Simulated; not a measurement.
# Molecular dynamics of F₂GeH₂O

The input (input.yaml):

```yaml
crystal:
  periodic: [false, false, false]
  atoms:
    - { symbol: Ge, position_ang: [-0.180648, 0.058429, 0.35306] }
    - { symbol: H, position_ang: [0.86596, -0.078807, 1.595961] }
    - { symbol: O, position_ang: [1.699107, -0.090072, 0.486012] }
    - { symbol: H, position_ang: [2.236158, -0.809528, 0.163276] }
    - { symbol: F, position_ang: [-0.528632, 1.297527, -0.771902] }
    - { symbol: F, position_ang: [-0.630045, -1.329648, -0.550406] }
basis:
  gaussian: { orbitals: def2-SVP }
hamiltonian:
  xc: hf
md:
  timestep: 0.5
  n_steps: 200
  ensemble: nve
  temperature: 100.0
  initial_velocities: maxwell_boltzmann
  seed: 5301
```

Launched with:

```bash
$ dft run input.yaml --threads 1 --pin off --max-ram 2048MiB --backend cpu --events-out ev --progress --plain --runs-dir out
```

It starts at the highest image of a converged band. Of that band: Neighbouring images differ by up to 3.3 eV, so the band resolves the path poorly. A vibrational analysis at the climbing image gives one clearly imaginary mode, 1951i cm⁻¹: a first-order saddle point.

Output, in part (one step line in 7, the closing report, with atoms numbered from 0):

```
md step     0: t =     0.00 fs  T =   100.0 K  F+E_penalty+E_count = -63940.15690713 eV  E_kin = 0.051704 eV  conserved = -63940.10520313 eV  (36 SCF iters)
md step     7: t =     3.50 fs  T =    89.7 K  F+E_penalty+E_count = -63940.15146420 eV  E_kin = 0.046366 eV  conserved = -63940.10509842 eV  (38 SCF iters)
md step    14: t =     7.00 fs  T =   197.7 K  F+E_penalty+E_count = -63940.20687723 eV  E_kin = 0.102211 eV  conserved = -63940.10466621 eV  (37 SCF iters)
md step    21: t =    10.50 fs  T =  1197.6 K  F+E_penalty+E_count = -63940.72285452 eV  E_kin = 0.619216 eV  conserved = -63940.10363833 eV  (35 SCF iters)
md step    28: t =    14.00 fs  T =  4121.4 K  F+E_penalty+E_count = -63942.23822874 eV  E_kin = 2.130953 eV  conserved = -63940.10727589 eV  (34 SCF iters)
md step    35: t =    17.50 fs  T =  5660.5 K  F+E_penalty+E_count = -63943.03514954 eV  E_kin = 2.926682 eV  conserved = -63940.10846786 eV  (34 SCF iters)
md step    42: t =    21.00 fs  T =  4833.0 K  F+E_penalty+E_count = -63942.60540670 eV  E_kin = 2.498857 eV  conserved = -63940.10654976 eV  (39 SCF iters)
md step    49: t =    24.50 fs  T =  3865.2 K  F+E_penalty+E_count = -63942.10513877 eV  E_kin = 1.998487 eV  conserved = -63940.10665129 eV  (38 SCF iters)
md step    56: t =    28.00 fs  T =  2604.8 K  F+E_penalty+E_count = -63941.45518595 eV  E_kin = 1.346790 eV  conserved = -63940.10839560 eV  (38 SCF iters)
md step    63: t =    31.50 fs  T =   263.4 K  F+E_penalty+E_count = -63940.23756267 eV  E_kin = 0.136182 eV  conserved = -63940.10138019 eV  (39 SCF iters)
md step    70: t =    35.00 fs  T =  2515.7 K  F+E_penalty+E_count = -63941.40953649 eV  E_kin = 1.300742 eV  conserved = -63940.10879435 eV  (38 SCF iters)
md step    77: t =    38.50 fs  T =  3905.5 K  F+E_penalty+E_count = -63942.12606917 eV  E_kin = 2.019285 eV  conserved = -63940.10678387 eV  (38 SCF iters)
md step    84: t =    42.00 fs  T =  4669.1 K  F+E_penalty+E_count = -63942.52044887 eV  E_kin = 2.414113 eV  conserved = -63940.10633635 eV  (39 SCF iters)
md step    91: t =    45.50 fs  T =  5525.4 K  F+E_penalty+E_count = -63942.96499318 eV  E_kin = 2.856871 eV  conserved = -63940.10812256 eV  (35 SCF iters)
md step    98: t =    49.00 fs  T =  4341.4 K  F+E_penalty+E_count = -63942.35207574 eV  E_kin = 2.244685 eV  conserved = -63940.10739074 eV  (36 SCF iters)
md step   105: t =    52.50 fs  T =  1546.8 K  F+E_penalty+E_count = -63940.90403446 eV  E_kin = 0.799771 eV  conserved = -63940.10426355 eV  (36 SCF iters)
md step   112: t =    56.00 fs  T =   302.4 K  F+E_penalty+E_count = -63940.26092092 eV  E_kin = 0.156353 eV  conserved = -63940.10456767 eV  (36 SCF iters)
md step   119: t =    59.50 fs  T =   529.4 K  F+E_penalty+E_count = -63940.37803096 eV  E_kin = 0.273714 eV  conserved = -63940.10431660 eV  (36 SCF iters)
md step   126: t =    63.00 fs  T =  2450.1 K  F+E_penalty+E_count = -63941.37151996 eV  E_kin = 1.266815 eV  conserved = -63940.10470501 eV  (35 SCF iters)
md step   133: t =    66.50 fs  T =  5245.0 K  F+E_penalty+E_count = -63942.82082566 eV  E_kin = 2.711890 eV  conserved = -63940.10893534 eV  (33 SCF iters)
md step   140: t =    70.00 fs  T =  5258.0 K  F+E_penalty+E_count = -63942.82594343 eV  E_kin = 2.718609 eV  conserved = -63940.10733434 eV  (35 SCF iters)
md step   147: t =    73.50 fs  T =  4016.8 K  F+E_penalty+E_count = -63942.18294853 eV  E_kin = 2.076834 eV  conserved = -63940.10611436 eV  (35 SCF iters)
md step   154: t =    77.00 fs  T =  3229.8 K  F+E_penalty+E_count = -63941.77682215 eV  E_kin = 1.669949 eV  conserved = -63940.10687347 eV  (38 SCF iters)
md step   161: t =    80.50 fs  T =  1762.8 K  F+E_penalty+E_count = -63941.01973893 eV  E_kin = 0.911441 eV  conserved = -63940.10829754 eV  (38 SCF iters)
md step   168: t =    84.00 fs  T =   723.1 K  F+E_penalty+E_count = -63940.47743799 eV  E_kin = 0.373865 eV  conserved = -63940.10357266 eV  (38 SCF iters)
md step   175: t =    87.50 fs  T =  3001.1 K  F+E_penalty+E_count = -63941.65992078 eV  E_kin = 1.551710 eV  conserved = -63940.10821094 eV  (38 SCF iters)
md step   182: t =    91.00 fs  T =  3464.8 K  F+E_penalty+E_count = -63941.89739076 eV  E_kin = 1.791453 eV  conserved = -63940.10593810 eV  (38 SCF iters)
md step   189: t =    94.50 fs  T =  4454.3 K  F+E_penalty+E_count = -63942.40940840 eV  E_kin = 2.303047 eV  conserved = -63940.10636148 eV  (39 SCF iters)
md step   196: t =    98.00 fs  T =  5441.3 K  F+E_penalty+E_count = -63942.92217049 eV  E_kin = 2.813393 eV  conserved = -63940.10877780 eV  (35 SCF iters)
md step   200: t =   100.00 fs  T =  4846.4 K  F+E_penalty+E_count = -63942.61386727 eV  E_kin = 2.505765 eV  conserved = -63940.10810239 eV  (58 SCF iters)
Total energy: -63942.61386727 eV, -2349.8477177620 hartree
Atom 0 at    -0.172129     0.031270     0.351987 Å, force     4.426205    -0.406028    -1.243607 eV/Å
Atom 1 at    -0.150825     0.355062     1.871657 Å, force    -1.609441    -0.488271    -0.784250 eV/Å
Atom 2 at     1.674660    -0.039035     0.404370 Å, force    -2.102771    -0.049711    -0.421602 eV/Å
Atom 3 at     2.184020     0.446632    -0.235018 Å, force    -0.358739    -0.259541    -0.018590 eV/Å
Atom 4 at    -0.398953     1.374680    -0.736766 Å, force    -0.613577    -1.134085     0.885585 eV/Å
Atom 5 at    -0.714992    -1.435621    -0.506183 Å, force     0.258324     2.337635     1.582464 eV/Å
Dipole moment:    -0.212532     0.213241     0.376687 e Å
```

The run went to its last step. The conserved energy stayed within 0.68 meV per atom of its start (net change -0.48 meV per atom), so the integration is sound. The kinetic energy rose, since the run started high on the potential surface and went downhill. A run of 0.1 ps of so small a system gives no equilibrium averages. The orbitals stay closed-shell, which can raise the energy where a bond breaks towards radicals; this wasn't checked here.

Between its relaxed ends the band would form H2–O3 and break Ge1–H2. These pairs go: H2–O3 1.39 → 2.38 Å, Ge1–H2 1.63 → 1.55 Å. In the last frame they stand as before the step (other bonds may differ from the relaxed reactants and products). It ends as one piece, F2GeH2O. Pairs count as bonded within 1.25 times the sum of covalent radii (0.12 Å more for H–H).

Last frame:

```xyz
6
Properties=species:S:1:pos:R:3
Ge -0.172 0.031 0.352
H -0.151 0.355 1.872
O 1.675 -0.039 0.404
H 2.184 0.447 -0.235
F -0.399 1.375 -0.737
F -0.715 -1.436 -0.506
```

Time of the run: 5 min on 1 thread of Arm Neoverse V1, with other jobs on the host, peak memory 0.16 GiB.
